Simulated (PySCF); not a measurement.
## Löwdin shares of the frontier orbitals

Compound: C4H4SSi.
Numbering: `[CH:1]#[C:2][C:3]1=[CH:4][SiH2:5][S:6]1` (hydrogens: H7 on C1; H8 on C4; H9, H10 on Si5)

Structure used (GFN2-xTB), in Å, numbered top down from 1:
```
atom  x, y, z in Å
C1     2.9522    0.1352   -0.0576
C2     1.7543    0.0737    0.0331
C3     0.3613   -0.0092    0.0915
C4    -0.4751    0.1544    1.1428
Si5   -2.0972   -0.1423    0.2669
S6    -0.6074   -0.3811   -1.3573
H7     3.9982    0.1940   -0.1133
H8    -0.1598    0.3869    2.1459
H9    -2.7751   -1.4103    0.4825
H10   -2.9425    1.0033   -0.0283
```

Theory: TDDFT PBE0/def2-SVPD, vertical, gas phase, core orbitals frozen in the response (PySCF).

Frontier orbitals with the atoms that hold most of them (Löwdin shares over 4%, at most four atoms; ? is withheld):

| orbital | ε (eV) | atoms |
| --- | --- | --- |
| LUMO+2 | -0.25 | S6 43%, Si5 19%, C3 9%, C2 8% |
| LUMO+1 | -0.83 | Si5 39%, S6 17%, H9 10%, H10 10% |
| LUMO | -1.61 | ? |
| HOMO | ? | ? |
| HOMO-1 | -8.08 | C1 28%, C2 25%, S6 18%, C3 11% |
| HOMO-2 | -8.39 | C1 40%, C2 37%, S6 8%, C3 4% |
| HOMO-3 | -8.61 | S6 56%, C4 15%, Si5 14%, C3 6% |

(1) Give the leading atoms of the HOMO.

(2) Which atoms hold the LUMO, and with what shares?

(3) What is the HOMO energy, and the HOMO–LUMO gap?

## Answers

(1) S6 (bonded to C and Si) 50%; C4 (bonded to C, Si and H) 23%; C3 (bonded to 2 C and S) 14%; Si5 (bonded to C, S and 2 H) 5%. By element: sulfur 50%, carbon 38% or more, silicon 5%.

(2) C3 (bonded to 2 C and S) 24%; C4 (bonded to C, Si and H) 23%; C1 (bonded to C and H) 18%; C2 (bonded to 2 C) 13%.

(3) ε(HOMO) = -6.45 eV; the gap is 4.85 eV (0.1781 hartree).

Problem. How does S1 compare with the orbital gap of 4.85 eV?

Solution. S1 is at 3.97 eV (f = 0.044), 0.87 eV below the gap, made of HOMO→LUMO (96%). 

Problem. Give energy, strength and leading configuration of S1, S2, S4 and S5, and follow the Löwdin shares of the leading atoms from the occupied to the empty orbital.

Solution. 
- S1 (3.97 eV, f 0.044), HOMO→LUMO (96%): S6 50% → at most 13%, C4 23% → 23%, C3 14% → 24%
- S2 (4.35 eV, f 0.0060), HOMO→LUMO+1 (99%): S6 50% → 17%, C4 23% → at most 10%, Si5 5% → 39%
- S4 (5.08 eV, f 0.0000), HOMO-2→LUMO (96%): C1 40% → 18%, C2 37% → 13%, C3 4% → 24%, C4 at most 5% → 23%
- S5 (5.48 eV, f 0.139), HOMO-1→LUMO (78%): C1 28% → 18%, C2 25% → 13%, C3 11% → 24%, C4 at most 11% → 23%

Löwdin shares depend on the basis, the more so with diffuse functions.

Time: 16 s wall; peak memory 0.67 GiB. Hardware: one thread of an Arm Neoverse V1, shared host.
